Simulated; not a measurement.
CH6ClNSi, closed shell: a relaxation.

in.yaml

```yaml
crystal:
  periodic: [false, false, false]
  atoms:
    - {symbol: Si, position_ang: [-0.639236, 0.038296, 0.591491]}
    - {symbol: N, position_ang: [1.222412, 0.419460, 0.071888]}
    - {symbol: C, position_ang: [-0.883609, -0.884534, -0.842511]}
    - {symbol: H, position_ang: [1.039421, -0.191563, -0.604673]}
    - {symbol: H, position_ang: [-0.434466, -0.606862, 1.909397]}
    - {symbol: Cl, position_ang: [-1.271837, 1.995084, 0.990194]}
    - {symbol: H, position_ang: [1.955519, 0.069341, 0.683203]}
    - {symbol: H, position_ang: [1.459061, 1.352732, -0.258720]}
    - {symbol: H, position_ang: [-1.107717, -0.338502, -1.766981]}
    - {symbol: H, position_ang: [-1.339548, -1.853351, -0.773287]}
basis:
  gaussian: {orbitals: def2-TZVP}
hamiltonian: {xc: pbe0, dispersion: d4}
relax: {f_tol: 0.005, max_steps: 200}
```

Run by:

```bash
dft run in.yaml --threads 4 --pin off --events-out ev --progress --plain --max-ram 9574MiB
```

The run's output:

```
Functional definition: PBE0
  name "PBE0"
  cite "Adamo & Barone, J. Chem. Phys. 110, 6158 (1999) doi:10.1063/1.478522"
  cite "Perdew, Burke & Ernzerhof, Phys. Rev. Lett. 77, 3865 (1996) doi:10.1103/PhysRevLett.77.3865"
  parent pbe
  parameter a = 0.25
  parameter kappa = 0.804
  parameter beta = 0.06672455060314922
  exchange = (1 - a)*pbe_x(kappa = kappa, mu = beta*pi^2/3) + a*exact_x
  correlation = pbe_c(beta = beta)
1135 factors; their error is unknown
mean field evaluation 1: about -23004.1093 eV, gradient 7.5e1 eV
mean field evaluation 2: about -22983.4283 eV, gradient 1.0e2 eV
mean field evaluation 4: about -23015.8845 eV, gradient 8.4e0 eV
mean field evaluation 8: about -23016.0805 eV, gradient 3.3e-1 eV
mean field evaluation 16: about -23016.0806 eV, gradient 1.9e-5 eV
mean field -23016.08061120 eV, -845.8253616018 hartree, gradient 1.9e-5 eV, S^2 0.000000; 0 other end points of the search recorded, 0 dependent functions left out
the calculation of the forces begins
reference -23016.08064176 eV, -845.8253627248 hartree; 25, 25 occupied and 147, 147 virtual orbitals, 1135 factors
relax step   1: F+E_penalty+E_count = -23016.26718609 eV  Δ(F+E_penalty+E_count) = +0.000e0 eV  max|allowed force component| = 4.410e0 eV/Å  Δτ_max = 0.0000 Å  (29 SCF iters, accepted)
relax step   2: F+E_penalty+E_count = -23016.67372369 eV  Δ(F+E_penalty+E_count) = -4.065e-1 eV  max|allowed force component| = 6.840e-1 eV/Å  Δτ_max = 0.1950 Å  (30 SCF iters, accepted)
relax step   3: F+E_penalty+E_count = -23016.72237806 eV  Δ(F+E_penalty+E_count) = -4.865e-2 eV  max|allowed force component| = 6.125e-1 eV/Å  Δτ_max = 0.1381 Å  (30 SCF iters, accepted)
relax step   4: F+E_penalty+E_count = -23016.74759587 eV  Δ(F+E_penalty+E_count) = -2.522e-2 eV  max|allowed force component| = 5.176e-1 eV/Å  Δτ_max = 0.0864 Å  (30 SCF iters, accepted)
relax step   5: F+E_penalty+E_count = -23016.77210774 eV  Δ(F+E_penalty+E_count) = -2.451e-2 eV  max|allowed force component| = 2.020e-1 eV/Å  Δτ_max = 0.1342 Å  (31 SCF iters, accepted)
relax step   6: F+E_penalty+E_count = -23016.77595374 eV  Δ(F+E_penalty+E_count) = -3.846e-3 eV  max|allowed force component| = 1.791e-1 eV/Å  Δτ_max = 0.0488 Å  (31 SCF iters, accepted)
relax step   7: F+E_penalty+E_count = -23016.77979699 eV  Δ(F+E_penalty+E_count) = -3.843e-3 eV  max|allowed force component| = 1.774e-1 eV/Å  Δτ_max = 0.0872 Å  (31 SCF iters, accepted)
relax step   8: F+E_penalty+E_count = -23016.78327190 eV  Δ(F+E_penalty+E_count) = -3.475e-3 eV  max|allowed force component| = 1.779e-1 eV/Å  Δτ_max = 0.0767 Å  (31 SCF iters, accepted)
relax step   9: F+E_penalty+E_count = -23016.78671754 eV  Δ(F+E_penalty+E_count) = -3.446e-3 eV  max|allowed force component| = 1.877e-1 eV/Å  Δτ_max = 0.0839 Å  (32 SCF iters, accepted)
relax step  10: F+E_penalty+E_count = -23016.79081614 eV  Δ(F+E_penalty+E_count) = -4.099e-3 eV  max|allowed force component| = 1.726e-1 eV/Å  Δτ_max = 0.0583 Å  (30 SCF iters, accepted)
relax step  11: F+E_penalty+E_count = -23016.78976338 eV  Δ(F+E_penalty+E_count) = +1.053e-3 eV  max|allowed force component| = 5.354e-1 eV/Å  Δτ_max = 0.1504 Å  (29 SCF iters, rejected (line search))
relax step  12: F+E_penalty+E_count = -23016.79402304 eV  Δ(F+E_penalty+E_count) = -3.207e-3 eV  max|allowed force component| = 1.927e-1 eV/Å  Δτ_max = 0.0752 Å  (30 SCF iters, accepted)
relax step  13: F+E_penalty+E_count = -23016.80071773 eV  Δ(F+E_penalty+E_count) = -6.695e-3 eV  max|allowed force component| = 1.489e-1 eV/Å  Δτ_max = 0.0999 Å  (30 SCF iters, accepted)
relax step  14: F+E_penalty+E_count = -23016.80433619 eV  Δ(F+E_penalty+E_count) = -3.618e-3 eV  max|allowed force component| = 3.493e-1 eV/Å  Δτ_max = 0.0982 Å  (30 SCF iters, accepted)
relax step  15: F+E_penalty+E_count = -23016.81086541 eV  Δ(F+E_penalty+E_count) = -6.529e-3 eV  max|allowed force component| = 1.473e-1 eV/Å  Δτ_max = 0.0373 Å  (32 SCF iters, accepted)
relax step  16: F+E_penalty+E_count = -23016.80830199 eV  Δ(F+E_penalty+E_count) = +2.563e-3 eV  max|allowed force component| = 4.053e-1 eV/Å  Δτ_max = 0.0614 Å  (30 SCF iters, rejected (line search))
relax step  17: F+E_penalty+E_count = -23016.81323717 eV  Δ(F+E_penalty+E_count) = -2.372e-3 eV  max|allowed force component| = 2.797e-2 eV/Å  Δτ_max = 0.0299 Å  (32 SCF iters, accepted)
relax step  18: F+E_penalty+E_count = -23016.81547305 eV  Δ(F+E_penalty+E_count) = -2.236e-3 eV  max|allowed force component| = 8.640e-2 eV/Å  Δτ_max = 0.0999 Å  (30 SCF iters, accepted)
relax step  19: F+E_penalty+E_count = -23016.81662945 eV  Δ(F+E_penalty+E_count) = -1.156e-3 eV  max|allowed force component| = 1.507e-1 eV/Å  Δτ_max = 0.0657 Å  (30 SCF iters, accepted)
relax step  20: F+E_penalty+E_count = -23016.81775792 eV  Δ(F+E_penalty+E_count) = -1.128e-3 eV  max|allowed force component| = 5.117e-2 eV/Å  Δτ_max = 0.0202 Å  (32 SCF iters, accepted)
relax step  21: F+E_penalty+E_count = -23016.81828879 eV  Δ(F+E_penalty+E_count) = -5.309e-4 eV  max|allowed force component| = 1.666e-2 eV/Å  Δτ_max = 0.0126 Å  (32 SCF iters, accepted)
relax step  22: F+E_penalty+E_count = -23016.81843546 eV  Δ(F+E_penalty+E_count) = -1.467e-4 eV  max|allowed force component| = 1.309e-2 eV/Å  Δτ_max = 0.0150 Å  (31 SCF iters, accepted)
relax step  23: F+E_penalty+E_count = -23016.81853258 eV  Δ(F+E_penalty+E_count) = -9.711e-5 eV  max|allowed force component| = 1.728e-2 eV/Å  Δτ_max = 0.0248 Å  (31 SCF iters, accepted)
relax step  24: F+E_penalty+E_count = -23016.81854605 eV  Δ(F+E_penalty+E_count) = -1.347e-5 eV  max|allowed force component| = 7.735e-3 eV/Å  Δτ_max = 0.0030 Å  (33 SCF iters, accepted)
relax step  25: F+E_penalty+E_count = -23016.81855983 eV  Δ(F+E_penalty+E_count) = -1.378e-5 eV  max|allowed force component| = 3.866e-3 eV/Å  Δτ_max = 0.0019 Å  (33 SCF iters, accepted)
Total energy: -23016.81859034 eV, -845.8524818349 hartree
Atom 0 at    -0.581435    -0.085713     0.474233 Å, force    -0.000456     0.000914    -0.000987 eV/Å
Atom 1 at     1.327279     0.437913     0.160534 Å, force     0.001052     0.002561     0.000210 eV/Å
Atom 2 at    -1.263555    -0.795659    -0.914319 Å, force     0.000620    -0.003866     0.002756 eV/Å
Atom 3 at     1.833091    -0.398849    -0.116004 Å, force     0.000182    -0.000686    -0.000539 eV/Å
Atom 4 at    -0.286994    -0.887170     1.687198 Å, force    -0.000892     0.000373     0.000703 eV/Å
Atom 5 at    -1.040585     1.870526     1.050457 Å, force     0.000191    -0.000736    -0.000298 eV/Å
Atom 6 at     1.796621     0.882702     0.946981 Å, force     0.000261    -0.000579     0.000943 eV/Å
Atom 7 at     1.338834     1.077770    -0.630153 Å, force    -0.000502    -0.000363    -0.001141 eV/Å
Atom 8 at    -1.672640    -0.237572    -1.746908 Å, force     0.000111     0.001672     0.000454 eV/Å
Atom 9 at    -1.450615    -1.863846    -0.912019 Å, force    -0.000566     0.000710    -0.002101 eV/Å
Dipole moment:     1.234405     0.161678     0.101938 e Å

[the SCF lines of later steps are left out]
```

The lines “mean field evaluation” count trial sets of orbitals through the whole run, from several starts and some on an approximate energy, so they need not fall steadily or lie above the final value.

Hardware: 4 CPU threads of an Arm Neoverse V2, shared host. Wall time about 48 s.
